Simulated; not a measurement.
The gradient vanishes at this geometry of Mo(O)3.

```xyz
4

Mo     0.2565    -0.2018    -0.2965
O     -1.1823    -1.1057    -0.0517
O     -0.1605     1.3683    -0.8515
O      1.0864    -0.0609     1.1997
```
Charge 0, spin multiplicity 1.

### Question
A frequency calculation with PBE/def2-TZVP with def2 ECPs, unrestricted follows. What does it show?

### Answer
Minimum. Modes (cm⁻¹): 266, 334, 334, 943, 943, 979. No other multiplicity that converged ends lower. At this point <S²> = 0.00. Spin–orbit coupling is left out, which matters for heavy atoms.
